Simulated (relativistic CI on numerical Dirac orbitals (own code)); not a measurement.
# Ions with 71 electrons, Lu to Rn¹⁵⁺

These numbers are calculated, not measured: Dirac-Coulomb-Breit CI, separate exchange-only KLI orbitals for each configuration, a model potential for QED, valence Slater integrals scaled by 0.9, P86 correlation energy added to each configuration (own radial code, finite nucleus).

Configuration list (outside the closed core [Kr] 4d10 4f14 5s2): 5p⁶5d³, 5p⁶5d6s², 5p⁶5d²5f, 5p⁶5d²6s, 5p⁵5d⁴, 5p⁶5d5f², 5p⁶5d²6p. Levels of other configurations are missing.

Energies above each ion's lowest level, in cm⁻¹. Levels are followed by their leading LS label, which can pass from one level to another where the coupling changes.

```csv
Ion,5p⁶5d³ ⁴F3/2,5p⁶5d³ ⁴F5/2,5p⁶5d³ ⁴F7/2,5p⁶5d³ ²P1/2,5p⁶5d³ ⁴P1/2
Lu,42324.2,42570.5,42976.0,,
Hf⁺,14913.7,15784.6,17096.0,37130.3,23528.0
Ta²⁺,0.0,1888.4,3901.8,8306.2,12577.7
W³⁺,0.0,2930.9,5867.7,18158.7,12228.4
Re⁴⁺,0.0,4222.4,8131.5,23473.5,14718.3
Os⁵⁺,0.0,5744.1,10644.3,28597.7,17094.2
Ir⁶⁺,0.0,7506.2,13399.7,33850.2,19558.3
Pt⁷⁺,0.0,9519.6,16395.4,39393.3,22186.2
Au⁸⁺,?,?,?,?,?
Hg⁹⁺,0.0,14339.3,23108.4,51679.9,28084.1
Tl¹⁰⁺,0.0,17162.7,26831.8,58522.7,31399.9
Pb¹¹⁺,0.0,20272.9,30808.0,65878.6,34982.1
Bi¹²⁺,0.0,23678.4,35045.8,73776.5,38843.9
At¹⁴⁺,0.0,31410.4,44348.7,91302.5,47454.8
Rn¹⁵⁺,0.0,35756.2,49437.7,100981.5,52227.7
```

Fill in the row of Au⁸⁺.

5p⁶5d³ ⁴F3/2 0.0, 5p⁶5d³ ⁴F5/2 11794.3, 5p⁶5d³ ⁴F7/2 19631.0, 5p⁶5d³ ²P1/2 45317.3, 5p⁶5d³ ⁴P1/2 25019.3 (cm⁻¹).

In the calculation the lowest level changes from 5p⁶5d6s² ²D3/2 to 5p⁶5d³ ⁴F3/2 at Ta²⁺.

Between Z = 82 and 86 the energy of 5p⁶5d³ ⁴F5/2 follows a local power law Z^11.9. For orientation: electrostatic splittings inside a shell grow about linearly with the screened charge, excitations that change n as its square, and fine structure as its fourth power; written in Z itself the exponents are larger, since the screened charge grows faster in proportion.

The members near neutrality are the least accurate: they can be off by several eV, miss lower levels of configurations outside the list, or start from a wrong lowest level.

Run times: 15 timed runs behind this took 0.74 to 1.4 s of wall time each (median 0.84 s), on one thread (processor not recorded).
